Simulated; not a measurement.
Reactions of C3H7ClO, SMILES `OCCCCl`.

Program: an electronic-structure code. Geometries: PBE0-D4/def2-TZVP. ΔE: electronic, gas phase. CCSD(T)/CBS is the MP2 limit (def2-TZVPP, def2-QZVPP) plus CCSD(T) − MP2 in def2-TZVPP, frozen cores. This one scheme is used for every species. DFT in def2-TZVPP. Each species was taken in one conformer, which may not be the lowest.

| reaction | B2PLYP (eV) |
| --- | --- |
| `OCCCCl` + `C[SiH2]Cl` → `C[SiH](Cl)CCl` + `CCO` | -0.35 |
| `OCCCCl` + `O[SiH3]` → `OCC[SiH2]O` + `CCl` | -0.44 |
| `OCCCCl` + `CBS` → `CB(S)CCl` + `CCO` | -0.41 |
| `OCCCCl` + `O[SiH3]` → `[SiH3]OCCCl` + CH₃OH | 0.54 |
| `OCCCCl` + `C[SiH2]O` → `C[SiH2]OCO` + `CCCl` | 0.08 |
| `OCCCCl` + H–F → `OCCCF` + HCl | 0.15 |
| `OCCCCl` + CH₄ → `CCCCCl` + H₂O | -0.34 |
| `OCCCCl` + `OCF` → `FCOCCCl` + CH₃OH | 0.45 |

Question: Give the CCSD(T)/CBS values in the same order. (Estimate.)

Answer: the program gave: -0.35, -0.44, -0.41, 0.60, 0.16, 0.27, -0.44, 0.50 eV.

Largest T1 diagnostic: 0.013, for `CBS`.

Wall-clock times of runs on species here: CCSD(T)/def2-TZVPP single point (22 runs), 0.25 s to 6 min each. They ran on 2 to 4 threads of various AMD EPYC, Arm Neoverse and Intel Xeon processors (where recorded). Some shared hosts; development build.
